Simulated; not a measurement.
Reactions of ClFGaH$_{3}$Si (`[F][Ga]([SiH3])[Cl]`).

Computed with an electronic-structure code on PBE0-D4/def2-TZVP structures; ΔE is electronic, products minus reactants. CCSD(T)/CBS adds triple-zeta CCSD(T) − MP2 to the extrapolated MP2 energy (def2 sets, frozen cores). This one scheme is used for every species. Functionals use def2-TZVPP. For Ga, Ge outer-core shells are correlated without core-valence functions, which leaves a few kJ/mol of doubt a bond. Scalar relativity is left out up to krypton. Each species was taken in one conformer, which may not be the lowest.

```csv
reaction,PBE-D4 (kJ/mol),HF/CBS(def2) (kJ/mol),B2PLYP (kJ/mol),CCSD(T)/CBS(def2) (kJ/mol)
`[F][Ga]([SiH3])[Cl]` + `[CH3][Al-]1([Cl])[O]C=CC=[O+]1` → `[F][Ga-]1([Cl])[O]C=CC=[O+]1` + `[CH3][Al]([SiH3])[Cl]`,128,124,130,129
`[F][Ga]([SiH3])[Cl]` + HCl → `[F][Ga]([Cl])[Cl]` + SiH₄,-55,-98,-75,-69
`[F][Ga]([SiH3])[Cl]` + `C[SiH2][SiH2][AlH2]` → `[F][GaH][SiH3]` + `C[SiH2][SiH]([AlH2])Cl`,42,50,47,44
`[F][Ga]([SiH3])[Cl]` + `OC1[SiH2]S1` → `OC1([SiH3])[SiH2]S1` + `[F][GaH][Cl]`,37,36,34,30
`[F][Ga]([SiH3])[Cl]` + `N=C1[SiH2]C1F` → `[F][Ga]([F])[SiH3]` + `N=C1[SiH2]C1Cl`,0,4,-7,-9
`[F][Ga]([SiH3])[Cl]` + `C[O][Ga]([CH3])[NH2]` → `[CH3][Ga]([F])[SiH3]` + `C[O][Ga]([NH2])[Cl]`,7,6,7,8
`[F][Ga]([SiH3])[Cl]` + `C=CNC` → `C=CN(C)[SiH3]` + `[F][GaH][Cl]`,-6,-31,-22,-26
`[F][Ga]([SiH3])[Cl]` + `F[SiH]1[O][GeH2]1` → `F[Si@H]1[O][Ge@H]1[SiH3]` + `[F][GaH][Cl]`,5,5,5,4
`[F][Ga]([SiH3])[Cl]` + `Cc1ccncc1` → `C[SiH2][Ga]([F])[Cl]` + pyridine,-29,-27,-30,-30
`[F][Ga]([SiH3])[Cl]` + `CC(N)S` → `CC(S)N[SiH3]` + `[F][GaH][Cl]`,-11,-36,-25,-24
```

Largest T1 diagnostic: 0.017, for `[F][Ga-]1([Cl])[O]C=CC=[O+]1`.

Wall times of runs on species here (2 to 14 atoms): PBE-D4/def2-TZVPP single point (28 runs), 0.25 to 15 s each on 2 to 4 threads, plus one NVIDIA H100 GPU for 4 of the runs; PBE0-D4/def2-TZVP vibrational analysis (21 runs), 1.5 s to 4.3 min each on 2 to 4 threads, plus one NVIDIA H100 GPU for 5 of the runs. They ran on various AMD EPYC, Arm Neoverse and Intel Xeon processors (where recorded). Some hosts and some GPUs were shared with other jobs. The program was a development build.
